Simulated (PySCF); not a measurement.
## Finite-field polarisability of Ge⁺ (germanium, charge +1)

[Ar] 3d10 4s2 4p1, 2P determinant. Calculation: PySCF 2.14, in x2c-TZVPPall with one added diffuse shell each of s, p, d type (7s6p5d1f, 57 functions); scalar relativity by spin-free X2C-1e. Frozen: [Ar] 3d10. Energy changes in a uniform field (μhartree):

```
axis  F (au)        HF       MP2      CCSD   CCSD(T)
   x  0.0032   -97.119   -95.150   -94.013   -93.950
   x  0.0064  -388.523  -380.647  -376.096  -375.847
   y   0.003  -100.446   -98.695   -97.614   -97.578
   y   0.006  -402.126  -395.123  -390.787  -390.641
```

By symmetry the remaining axis equals x.

Question: Derive α along x at CCSD(T) from the two fields.

Answer: With ΔE = −αF²/2 − γF⁴/24, α = −(16 ΔE(F) − ΔE(2F))/(6F²) = 18.35 bohr³.

Question: And the mean polarisability at each level?

Answer: The components xx, yy, zz at CCSD(T) are 18.35, 21.68, 18.35, the third axis being equal by symmetry to one of the two computed. Means: HF 20.08, MP2 19.70, CCSD 19.47, CCSD(T) 19.46 bohr³.
